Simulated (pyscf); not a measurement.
`[OH][HfH]([F])[F]`, singlet

Gas-phase minimum from PySCF at ωB97X-D3(BJ)/def2-SVP, one conformer. 

```
Hf
O 1 1.9088
H 2 0.9564 1 173.21
F 1 1.9142 2 112.81 3 63.31
F 1 1.9143 2 112.80 3 -64.79
H 1 1.8451 2 105.56 3 179.26
```

Properties at ωB97X-D3(BJ)/def2-SVP:

| Item | Result |
|---|---|
| Harmonic wavenumbers, unscaled | 147, 157, 159, 306, 385, 521, 543, 677, 681, 747, 1800, 4035 cm⁻¹ |
| Zero-point energy | 14.5 kcal/mol |
| Rotational symmetry number | 1 |
| Entropy of this conformer at 298 K and 1 atm, rigid rotor and harmonic oscillator, modes under 100 cm⁻¹ raised to 100 | 338.0 J/(mol K) |
| Dipole moment | 2.77 D |

Single-point totals, which compare only within one level:

```csv
level,total energy (hartree)
ωB97X-D3(BJ)/def2-TZVP,-324.54383
PBE/def2-TZVP,-324.24126
r²SCAN/def2-TZVP,-324.39591
B3LYP-D3(BJ)/def2-TZVP,-324.51792
PBE0-D3(BJ)/def2-TZVP,-324.20304
M06-2X/def2-TZVP,-324.28990
ωB97M-D3(BJ)/def2-TZVP,-324.50183
```

Soft torsions are taken as harmonic, which can shift the entropy by several J/(mol K). Elements past Kr carry the def2 core potentials, without spin-orbit coupling.
